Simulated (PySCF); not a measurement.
B(H)(NCO)(OMe) (C2H4BNO2), SMILES COBN=C=O. Atoms are numbered in the order given.

```xyz
10

B     -0.5576     0.5577     0.0000
H     -1.7324     0.8457     0.0000
N     -0.1546    -0.8082     0.0000
C      0.0140    -1.9929     0.0000
O      0.1984    -3.1504     0.0000
O      0.3953     1.5064     0.0000
C      0.1066     2.8904     0.0000
H      0.5545     3.3539    -0.8930
H      0.5545     3.3539     0.8930
H     -0.9792     3.0827     0.0000
```
Charge 0, spin multiplicity 1.

Geometry: B3LYP-D3(BJ)/def2-SVP. The structure was generated by enumeration, and PubChem lists no compound with its InChIKey, so it may never have been made. One conformer was computed; it need not be the lowest.

These are PySCF with B3LYP/def2-TZVP values and carry that method's errors.

ESP charges are fitted to the potential on shells at 1.4 to 2.0 van der Waals radii. Atomic charges (e):

| atom | meta-Löwdin | ESP fit | Löwdin |
|---|---|---|---|
| B1 | 0.27 | 0.70 | -0.63 |
| H2 | -0.02 | -0.16 | 0.06 |
| N3 | -0.29 | -0.71 | 0.29 |
| C4 | 0.50 | 0.75 | -0.29 |
| O5 | -0.36 | -0.41 | 0.18 |
| O6 | -0.35 | -0.28 | 0.35 |
| C7 | -0.10 | -0.29 | -0.29 |
| H8 | 0.12 | 0.15 | 0.11 |
| H9 | 0.12 | 0.15 | 0.11 |
| H10 | 0.11 | 0.11 | 0.11 |

Computed Mayer and Wiberg (Löwdin basis) orders of the bonds:
| bond | Mayer | Wiberg |
|---|---|---|
| B1–H2 | 1.01 | 0.88 |
| B1–N3 | 1.13 | 1.49 |
| N3–C4 | 2.16 | 2.36 |
| C4–O5 | 2.09 | 2.82 |
| B1–O6 | 1.34 | 1.93 |
| O6–C7 | 0.90 | 1.39 |
| C7–H8 | 0.97 | 0.94 |
| C7–H9 | 0.97 | 0.94 |
| C7–H10 | 0.97 | 0.92 |
